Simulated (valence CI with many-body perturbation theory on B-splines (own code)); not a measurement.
Es⁸⁴⁺: key properties

Method: valence CI with perturbative core correlation (CI+MBPT): five valence electrons over a frozen Dirac-Fock core [Ne], a basis of 11 s, 11 p, 10 d, 8 f, 5 g, 2 h functions for each j, with the one-electron correlation potential Σ1 (screened to all orders), the two-electron term Σ2, the three-electron term Σ3, Breit, model QED; selected single and double excitations, second order for the rest, scaled by the run's own slope (own B-spline code, finite nucleus).

No measured spectrum was set against this ion. As an estimate, large intervals hold to a few tenths of a per cent, small ones and those within an open d or f shell to about a per cent. Among the levels kept, up to 3500 cm⁻¹ of a level comes from second order outside the variational space, and about a tenth of that is noise between levels of different J, which matters for small intervals.

Levels are named by their leading jj configuration (3d3/2^4 stands for four electrons in 3d with j = 3/2), which in mixed levels can hold well under half, so a name can repeat and another be missing.

Rates and lifetimes use the calculated energies. Strong lines usually hold to 10 to 20 %, long lifetimes can be off by a factor of two.

Question: What is the ground level?

Answer: (3s^2 3p1/2^2 3p3/2) J=3/2, composition 49 % 3s2 3p3 2P° + 28 % 3s2 3p3 2D° + 23 % 3s2 3p3 4S°, g = 1.314.

Question: Where does the other parity begin?

Answer: At (3s^2 3p1/2^2 3d3/2) J=3/2, 24.67 Ry.

Question: How well does LS coupling describe the low levels?

Answer: Among the lowest 20 levels the leading LS term, summed over configurations, holds 49 % on average. For single configurations the figures are 46 % in LS and 90 % in jj coupling. Terms mix most in the J = 7/2 level at 156.35 Ry, where the leading one holds 28 %.

Question: What is the ionisation energy?

Answer: 12109 eV; NIST lists 12110 ± 200 eV (theoretical).

Question: Among levels below 307.58 Ry, which E1 lines absorb most strongly from the ground level?

Answer: to (3s^2 3p1/2 3p3/2 3d3/2) J=3/2 at 0.6473 nm, f = 0.629; to (3s^2 3p1/2 3p3/2 3d3/2) J=5/2 at 0.6568 nm, f = 0.431; to (3s^2 3p1/2 3p3/2 3d3/2) J=1/2 at 0.6495 nm, f = 0.210.

Run time: the calculation behind this needed 2.5 min on one thread of Arm Neoverse V1. The host was shared with other jobs, which can slow a run.
